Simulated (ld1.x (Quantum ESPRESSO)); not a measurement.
**Pu: PAW pseudisation with PBE, scalar-relativistic reference atom.**

ld1.x (Quantum ESPRESSO) 7.5 input, shortened:

```
&input
   title='Pu', zed=94., rel=1, dft='PBE', iswitch=3,
   config='[Rn] 5f6 6d0 7s1.5 7p0.5'
 /
 &inputp
   pseudotype=3, lpaw=.true., tm=.true., lloc=-1, rcloc=1.65,
   nlcc=.true., new_core_ps=.true., rcore=0.70,
   which_augfun='BESSEL', rmatch_augfun=0.90
 /
8
6S  1  0   2.00   0.00  2.00  2.75  0.0
7S  2  0   1.50   0.00  2.00  2.75  0.0
6P  2  1   6.00   0.00  2.30  2.70  0.0
7P  3  1   0.50   0.00  2.30  2.70  0.0
6D  3  2   0.00   0.00  3.90  4.10  0.0
6D  3  2   0.00   1.50  3.90  4.10  0.0
5F  4  3   6.00   0.00  1.10  1.50  0.0
5F  4  3   0.00   3.65  1.10  1.50  0.0
 &test
   configts(1)='5f6 6s2 6p6 6d0 7s1.5 7p0.5'
 /
```

Problem. Does the potential have ghost states?

Solution. Ghost state, extra bound levels that the all-electron valence spectrum of the same l lacks: s at -87.9 eV (p not tested). A true bound ghost makes a file unfit for plane-wave use.

Problem. Is the overlap operator S = 1 + Σ q|β⟩⟨β| positive definite (Bessel basis up to 400 Ry)?

Solution. No: its lowest eigenvalue is -0.084, in the p channel, so the generalised eigenproblem breaks down once the basis is large enough.

Its largest configuration-test error is -4.9 meV (5f6 6s2 6p6 6d0 7s2 7p0). Test run stopped at test 2 of 7 (negative rho).

Its overlap operator is not positive definite in a basis up to 400 Ry (lowest eigenvalue p -0.08), so the file is unfit for use: the generalised eigenproblem breaks down once the basis is large enough, and its test numbers describe a broken file.

Time and hardware: the calculation behind this needed 2.4 s of wall time on one thread (processor not recorded).
